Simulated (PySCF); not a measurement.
In(Cl)2(OH)(NH3) (Cl2H4InNO), SMILES N.[OH][In]([Cl])[Cl] (of its parts, which are bonded in the computed structure), neutral, multiplicity 1.

Geometry: B3LYP-D3(BJ)/def2-SVP. The structure was generated by enumeration; whether it is a known compound was not checked. The def2 effective core potentials stand for the cores of In; spin–orbit coupling is left out. One conformer was computed; it need not be the lowest.

Computed with PySCF with PBE/def2-TZVP.

The molecule is in vacuum.

Task: Estimate the frontier levels, gap, dipole moment and polarisability. (An estimate is asked for; the answer gives what the named calculation found.)

Result: 
```json
{
  "highest_occupied_level": "-6.65 eV",
  "lowest_empty_level": "-2.54 eV",
  "orbital_gap": "4.11 eV",
  "dipole_moment": "4.73 D",
  "quadrupole, principal values (traceless, Buckingham form, about the centre of nuclear charge)": "-14.84, -8.77, 23.60 D·Å",
  "mean_static_polarisability": "77.0 bohr³ (11.41 Å³)",
  "polarisability_principal_values": "65.6, 77.7, 87.6 bohr³"
}
```
